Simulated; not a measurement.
`CC/C=C(\F)Cl` + `OB(Cl)Cl` → `CCOB(Cl)Cl` + `C=C(F)Cl`  (substitution at a C–C bond)

Computed with an electronic-structure code on PBE0-D4/def2-TZVP structures; ΔE is electronic, products minus reactants. CBS: MP2 limit from def2 TZ/QZ plus the TZ coupled-cluster correction, frozen cores. This one scheme is used for every species. DFT in def2-TZVPP. B3LYP here is the variant with VWN-RPA as its local correlation; programs differ in this. Each species was taken in one conformer, which may not be the lowest.

`CC/C=C(\F)Cl`:

Z-matrix (Å, degrees):
```
C
C 1 1.525
H 1 1.092 2 110.9
H 1 1.092 2 110.8 3 120.2
H 1 1.093 2 111.2 3 -119.9
C 2 1.492 1 112.2 3 61.8
H 2 1.096 1 109.2 3 -177.6
H 2 1.092 1 110.1 3 -60.9
C 6 1.321 2 124.5 1 -118.6
H 6 1.084 2 118.8 1 60.3
F 9 1.329 6 123.1 2 -0.8
Cl 9 1.711 6 125.3 2 179.3
```

`OB(Cl)Cl`:

Z-matrix (Å, degrees):
```
B
O 1 1.341
Cl 1 1.762 2 121.4
Cl 1 1.745 2 118.8 3 180.0
H 2 0.962 1 113.4 3 0.0
```

`CCOB(Cl)Cl`:

Cartesian coordinates in Å:
```
C 1.021 0.131 1.041
C -0.061 0.809 0.238
O -0.144 0.247 -1.071
B -0.930 -0.769 -1.418
Cl -2.034 -1.558 -0.291
Cl -0.864 -1.344 -3.073
H 1.117 0.616 2.015
H 1.981 0.196 0.527
H 0.782 -0.921 1.206
H 0.164 1.866 0.090
H -1.031 0.727 0.735
```

`C=C(F)Cl`:

Z-matrix (Å, degrees):
```
C
C 1 1.318
H 1 1.081 2 119.5
H 1 1.079 2 120.5 3 -180.0
F 2 1.324 1 122.7 3 -0.0
Cl 2 1.709 1 125.5 3 -180.0
```

```
             level  ΔE (kJ/mol)  difference from CCSD(T)/CBS
            PBE-D4         43.6                         -1.0
         r2SCAN-D4         42.4                         -2.2
           PBE0-D4         45.8                          1.2
          B3LYP-D4         38.0                         -6.6
           ωB97X-V         40.4                         -4.2
           ωB97M-V         42.1                         -2.5
            B2PLYP         42.1                         -2.5
               PBE         44.7                          0.1
            r2SCAN         42.8                         -1.8
              PBE0         46.9                          2.3
             B3LYP         39.9                         -4.7
     HF/def2-TZVPP         37.9                         -6.7
    MP2/def2-TZVPP         48.8                          4.2
SCS-MP2/def2-TZVPP         44.7                          0.1
   CCSD/def2-TZVPP         43.9                         -0.7
CCSD(T)/def2-TZVPP         43.7                         -0.9
     HF/def2-QZVPP         37.6                         -7.0
    MP2/def2-QZVPP         49.2                          4.6
SCS-MP2/def2-QZVPP         45.3                          0.7
      HF/CBS(def2)         37.6                         -7.0
     MP2/CBS(def2)         49.7                          5.1
    CCSD/CBS(def2)         44.7                          0.1
       CCSD(T)/CBS         44.6                            0
```

Largest T1 diagnostic among the species: 0.011.

In def2-TZVPP, CCSD(T) changes the Hartree–Fock value by +5.9 kJ/mol (the triples alone add −0.1 kJ/mol) and MP2 changes it by +11.0 kJ/mol.

CCSD(T)/CBS has its own doubt, a few kJ/mol and more with outer-core shells, so smaller differences from it don't rank the levels.

Wall times of runs on species here (5 to 12 atoms): PBE-D4/def2-TZVPP single point (4 runs), 1.7 to 13 s each on 2 to 4 threads; r2SCAN-D4/def2-TZVPP single point (4 runs), 2.8 to 38 s each on 2 to 4 threads; CCSD(T)/def2-QZVPP single point, 6 s on one NVIDIA H100 GPU, with 2 threads; wB97M-V/def2-TZVPP single point (4 runs), 5 to 67 s each on 2 to 4 threads; PBE0-D4/def2-TZVP relaxation (4 runs), 15 to 92 s each on 2 to 4 threads, plus one NVIDIA H100 GPU for one of the runs; CCSD(T)/def2-TZVPP single point (4 runs), 4.5 s to 5.4 min each on 2 to 4 threads, plus one NVIDIA H100 GPU for 2 of the runs. They ran on AMD EPYC 7R13 or Arm Neoverse V2 (where recorded). Some hosts and some GPUs were shared, so the times are rough. The program was a development build.
